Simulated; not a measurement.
**Redistribution: C3H7I + C4H11N → C3H9N + C4H9I**

Gas-phase species: C3H7I (2-iodopropane) `CC(C)I`, singlet; C4H11N (tert-butylamine) `CC(C)(C)N`, singlet; C3H9N (isopropylamine) `CC(C)N`, singlet; C4H9I (tert-butyl iodide) `CC(C)(C)I`, singlet. The partners trade I for NH2; both sit on C, so the bond types are kept.

Shapes, held fixed at every level: PBE0-D4/def2-TZVP. Flexible molecules stand in one conformer, not always the lowest. Programs: an electronic-structure code. The zero-point and thermal change to 298 K, harmonic and unscaled (PBE0-D4/def2-TZVP), is +0.5 kJ/mol.

**The experiment to reproduce.** Tabulated heats of formation (CRC Handbook of Chemistry and Physics): C3H7I -40.3; C4H11N -121.0; C3H9N -83.7; C4H9I -72.1 kJ/mol, which give ΔH(298 K) = +5.5 kJ/mol.

| level | kind | ΔH (kJ/mol) | computed − measured |
| --- | --- | --- | --- |
| PBE-D4/def2-TZVPP | GGA | +1.4 | -4.1 |
| r2SCAN0-D4/def2-TZVPP | global hybrid | +2.5 | -3.0 |
| wB97M-V/def2-TZVPP | range-separated hybrid | +2.7 | -2.8 |
| wB97X-V/def2-TZVPP | range-separated hybrid | +3.2 | -2.3 |
| MP2/def2-SVP | perturbation theory | +1.6 | -3.9 |
| MP2/def2-TZVPP | perturbation theory | -0.6 | -6.1 |
| CCSD(T)/def2-SVP | coupled cluster or CI | +2.8 | -2.7 |
| CCSD(T)/def2-TZVPP | coupled cluster or CI | +1.7 | -3.8 |

Nearest: wB97X-V/def2-TZVPP (-2.3); farthest: MP2/def2-TZVPP (-6.1). 8 of 8 levels lie within 10 kJ/mol. The heats of C3H7I (2-iodopropane), C4H9I (tert-butyl iodide) come from older tables and can be uncertain by 10 kJ/mol or more. For atoms past krypton def2 sets carry core potentials with scalar relativity. Outer-core shells of I are correlated, in sets that cover them unevenly.

Time and hardware: 28 timed runs behind this (inputs of 11 to 16 atoms) took 2 s to 10 min of wall time each (median 6.8 s), on 2 to 4 threads of AMD EPYC 7R13 or Arm Neoverse V2 (where recorded), plus one NVIDIA H100 GPU for 7 of the runs. Some hosts and some GPUs were shared, so the times are rough. The program was a development build.
